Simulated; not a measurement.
Results of a calculation; reference values are marked as such.
Q: Ionisation of Md3+, [Rn] 5f12, to Md4+, [Rn] 5f11, under several functionals. Scalar-relativistic Kohn-Sham, spin-unpolarised, spherical densities, point nucleus; a radial shooting solver on a logarithmic mesh with Libxc functionals. Known Delta-SCF values: revPBE 44.149 eV. What does PW91 give, and what is its highest occupied eigenvalue?

A: 44.288 eV by Delta-SCF; the 5f eigenvalue is -35.856 eV. NIST: 40.0 eV (semi-empirical).

Beside tabulated values, note that spin-unpolarised runs miss the spin-polarisation part of the exchange energy of open shells, and scalar-relativistic runs lack spin-orbit coupling.

Time and hardware: 16 timed runs behind this needed 0.18 to 0.2 s of wall time each (median 0.19 s), on one thread (processor not recorded).
